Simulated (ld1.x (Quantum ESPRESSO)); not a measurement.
Plane-wave convergence, TM potential for Fr (Z = 87)

ld1.x (Quantum ESPRESSO) 7.5 input, shortened:

```
&input
   title='Fr', zed=87., rel=1, dft='PBE', iswitch=3,
   config='[Rn] 6d1 7s0 7p0'
 /
 &inputp
   pseudotype=2, tm=.true., lloc=-2, rcloc=2.90,
   nlcc=.true.
 /
3
6S  1  0   2.00   0.00  2.35  2.35  0.0
6P  2  1   6.00   0.00  3.45  3.45  0.0
6D  3  2   1.00   0.00  4.20  4.20  0.0
 &test
   configts(1)='6s2 6p6 6d1 7s0 7p0'
 /
```

The pseudo-atom Hamiltonian at the reference potential is diagonalised in spherical Bessel functions j_l(qr) that vanish at 20 bohr, with q² up to the cutoff. All-electron valence levels (Ry): 6s -2.1360, 7s -0.1851, 6p -0.9417, 7p -0.0711, 6d -0.0448.

Task: How do the lowest levels (Ry) of each channel move with the cutoff, and are there ghosts?

Result:

| cutoff (Ry) | s #1 | s #2 | p #1 | p #2 | d #1 | d #2 | f #1 | f #2 | Σ f·Δε (mRy) |
| --- | --- | --- | --- | --- | --- | --- | --- | --- | --- |
| 8 | -2.0833 | -0.2235 | -0.9413 | -0.0711 | -0.0440 | 0.0344 | 0.0490 | 0.1646 | 107.7 |
| 10 | -2.1120 | -0.2235 | -0.9414 | -0.0711 | -0.0440 | 0.0344 | 0.0490 | 0.1646 | 49.9 |
| 15 | -2.1278 | -0.2236 | -0.9417 | -0.0711 | -0.0440 | 0.0344 | 0.0490 | 0.1646 | 16.5 |
| 18 | -2.1284 | -0.2236 | -0.9417 | -0.0711 | -0.0440 | 0.0344 | 0.0490 | 0.1646 | 15.1 |
| 25 | -2.1332 | -0.2236 | -0.9417 | -0.0711 | -0.0440 | 0.0344 | 0.0490 | 0.1646 | 5.6 |
| 30 | -2.1353 | -0.2236 | -0.9417 | -0.0711 | -0.0440 | 0.0344 | 0.0490 | 0.1646 | 1.3 |
| 40 | -2.1357 | -0.2236 | -0.9417 | -0.0711 | -0.0440 | 0.0344 | 0.0490 | 0.1646 | 0.6 |
| 45 | -2.1358 | -0.2236 | -0.9417 | -0.0711 | -0.0440 | 0.0344 | 0.0490 | 0.1646 | 0.4 |
| 400 | -2.1360 | -0.2236 | -0.9417 | -0.0711 | -0.0440 | 0.0344 | 0.0490 | 0.1646 | 0.0 |

Result: no extra level below or beside the all-electron valence levels (s, p, d, f tested); 10 mRy is reached at 25 Ry and 1 mRy at 35 Ry.

Its largest configuration-test error is +1419 meV.

The run behind this took 4 s on one thread (processor not recorded).
